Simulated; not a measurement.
Tl3+, configuration [Xe] 4f14 5d10.

Calculated with a radial shooting solver on a logarithmic mesh with Libxc functionals: Dirac Kohn-Sham, Wu-Cohen GGA, spin-unpolarised, spherical densities, finite nucleus; Fermi nuclear charge, rms radius 5.4759 fm.

Energy parts (eV):
part                       energy
total                  -551851.47
kinetic                 638866.18
electron-nucleus      -1391713.09
Hartree                 211328.95
exchange-correlation    -10333.50

Orbitals (lengths in bohr, moments of r in powers of bohr; r(max) is where P^2 peaks):
| orbital | occ. | eigenvalue (eV) | <r^2> | <r^4> | r(max) | small-component weight |
|---|---|---|---|---|---|---|
| 1s1/2 | 2 | -85455.42 | 0.0003692 | 3.763e-07 | 0.01003 | 9.51e-02 |
| 2s1/2 | 2 | -15227.54 | 0.005551 | 0.00005421 | 0.05837 | 2.19e-02 |
| 2p1/2 | 2 | -14625.60 | 0.003911 | 0.00003200 | 0.04279 | 2.20e-02 |
| 2p3/2 | 4 | -12560.00 | 0.005095 | 0.00005093 | 0.05039 | 1.94e-02 |
| 3s1/2 | 2 | -3656.576 | 0.03600 | 0.001962 | 0.1642 | 7.35e-03 |
| 3p1/2 | 2 | -3383.481 | 0.03273 | 0.001701 | 0.1530 | 7.30e-03 |
| 3p3/2 | 4 | -2924.312 | 0.03909 | 0.002395 | 0.1684 | 6.55e-03 |
| 3d3/2 | 4 | -2470.830 | 0.02987 | 0.001576 | 0.1309 | 6.44e-03 |
| 3d5/2 | 6 | -2372.756 | 0.03160 | 0.001745 | 0.1351 | 6.24e-03 |
| 4s1/2 | 2 | -838.6946 | 0.1733 | 0.04335 | 0.3695 | 2.52e-03 |
| 4p1/2 | 2 | -720.7578 | 0.1760 | 0.04587 | 0.3671 | 2.42e-03 |
| 4p3/2 | 4 | -609.0720 | 0.2078 | 0.06375 | 0.3985 | 2.13e-03 |
| 4d3/2 | 4 | -415.9137 | 0.2171 | 0.07447 | 0.3903 | 1.93e-03 |
| 4d5/2 | 6 | -395.0759 | 0.2282 | 0.08218 | 0.3998 | 1.86e-03 |
| 4f5/2 | 6 | -145.7250 | 0.2594 | 0.1336 | 0.3557 | 1.49e-03 |
| 4f7/2 | 8 | -141.1247 | 0.2667 | 0.1414 | 0.3602 | 1.46e-03 |
| 5s1/2 | 2 | -159.9771 | 0.8640 | 1.078 | 0.8088 | 6.62e-04 |
| 5p1/2 | 2 | -120.3226 | 0.9991 | 1.485 | 0.8500 | 5.76e-04 |
| 5p3/2 | 4 | -100.0338 | 1.208 | 2.181 | 0.9282 | 4.85e-04 |
| 5d3/2 | 4 | -45.7284 | 2.001 | 6.696 | 1.093 | 3.01e-04 |
| 5d5/2 | 6 | -43.4165 | 2.139 | 7.672 | 1.127 | 2.82e-04 |
| 6s1/2 | 0 | -34.9937 | 5.269 | 40.33 | 1.945 | 1.17e-04 |
| 6p1/2 | 0 | -26.2363 | 7.105 | 74.26 | 2.222 | 8.69e-05 |
| 6p3/2 | 0 | -23.7527 | 8.416 | 103.1 | 2.448 | 7.48e-05 |

The highest occupied level is 5d5/2 at -43.416 eV. The electron density at the nucleus is 2.521e+06 e/bohr^3.

Timing: the calculation behind this took 0.12 s of wall time on one thread (processor not recorded).
